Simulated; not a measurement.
All-electron atom: Sg104+ in [He].

All-electron calculation, scalar-relativistic Kohn-Sham, PBE, spin-unpolarised, spherical densities, finite nucleus; Fermi nuclear charge, rms radius 5.97 fm (estimated from 0.836 A^(1/3) + 0.57 fm). Program: a radial shooting solver on a logarithmic mesh with Libxc functionals.

Energy parts (hartree):
part                       energy
total                 -13602.7603
kinetic                20982.6334
electron-nucleus      -34673.3729
Hartree                  180.0388
exchange-correlation     -92.0597

Orbitals (lengths in bohr, moments of r in powers of bohr; <r^-3> diverges for s and p1/2):
orbital  occ.  eigenvalue (hartree)  <r^-3>      <r^4>
1s          2             -6723.526       -  8.595e-08
2s          0             -1747.610       -  9.424e-06
2p          0             -1483.781  100100  9.505e-06

The highest occupied level is 1s at -182956 eV. For comparison, the ionisation energy in NIST's Atomic Spectra Database is 182833 eV (theoretical). In exact Kohn-Sham theory the highest level is minus the ionisation energy, but local and semilocal functionals leave it too shallow, through self-interaction and a potential that decays too fast; potentials with the right tail come closer. The density falls to 0.001 e/bohr^3 at r = 0.09 bohr. The electron density at the nucleus is 1.918e+07 e/bohr^3 (large components only).

Beside tabulated values, note that scalar-relativistic runs lack spin-orbit coupling.

Run time: the run behind this took 0.04 s of wall time on one thread (processor not recorded).
